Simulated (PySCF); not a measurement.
# Calculated properties of `c1ccccc1C/P=P/[H]`

Species: C₇H₈P₂.
Atom-mapped SMILES: `[H]/[P:1]=[P:2]/[CH2:3][c:4]1[cH:5][cH:6][cH:7][cH:8][cH:9]1` (hydrogens: H10 on P1; H11, H12 on C3; H13 on C5; H14 on C6; H15 on C7; H16 on C8; H17 on C9)

Some functional groups and rings: benzene ring.

PBE0-D3(BJ)/def2-SVP geometry optimisation, gas phase (PySCF):

* Point group: C1
* Rotational constants A, B, C: 2.913, 0.615, 0.549 GHz

From wB97X-D/def2-SVPD ground state, ΔSCF and vertical TDDFT (core frozen in the response) (PySCF):

* Dipole moment: 0.92 D
* HOMO energy: -8.67 eV
* LUMO energy: -0.94 eV
* HOMO–LUMO gap: 7.73 eV
* Lowest singlet excitation: 3.20 eV (388 nm, f = 0.001)
* Strongest line among the 10 lowest singlet transitions: S10 at 6.61 eV (188 nm, f = 0.143)
* Lowest triplet excitation (Tamm–Dancoff): 2.24 eV
* Static isotropic polarisability: 135.1 au
* Vertical ionisation energy: 8.67 eV
* Vertical electron affinity: 0.84 eV
* Electronic spatial extent ⟨r²⟩ about the centre of nuclear charge: 1989 bohr²

**CAM-B3LYP/pcSseg-1 ground state and GIAO shieldings, non-relativistic (PySCF)**

- 13C chemical shifts (computed TMS as zero) by class: 145.9 (C4), 138.8 (C5/C9), 138.3 (C6/C8), 135.5 (C7), 54.8 (C3) ppm
- 1H chemical shifts (computed TMS as zero) by class: 9.38 (H10), 7.41 (H13/H17), 7.40 (H14/H16), 7.25 (H15), 4.27 (H11/H12) ppm
- Isotropic shieldings of nuclei other than C and H, by class: -486 (P2), -268 (P1) ppm

Monoisotopic mass (most abundant isotopes): 154.0101 u.

The polarisability is 20.02 Å³ as a volume (1 au = 0.148185 Å³), or 1.69 au for each of the 80 electrons. 1 of the 10 computed singlets lies in the visible range (750 to 380 nm, 1.65 to 3.26 eV), with an oscillator strength of 0.001. The principal polarisabilities are 93.9, 128.3 and 183.0 au; their mean is the isotropic value. The vertical singlet–triplet gap S1 − T1 is 0.96 eV (TDDFT singlet less Tamm–Dancoff triplet).

 NMR classes are plain means over equivalent atoms (diastereotopic ones count apart unless rotation or inversion swaps them), as if these changed places fast; in this geometry the members of some classes differ.

Conformer computed: `[H]/[P:1]=[P:2]/[CH2:3][c:4]1[cH:5][cH:6][cH:7][cH:8][cH:9]1`: P1–P2–C3–C4 111°, P2–C3–C4–C5 -88°.

One conformer stands for the species.

Wall times with 17 atoms in the input: CAM-B3LYP/pcSseg-1 NMR shielding, 46 s; PBE0-D3(BJ)/def2-SVP geometry optimisation, 3.1 min; TDDFT wB97X-D/def2-SVPD, 8.5 min. They ran on one thread of Arm Neoverse V1. Each time covers all that its run computed. The hosts were shared with other jobs.
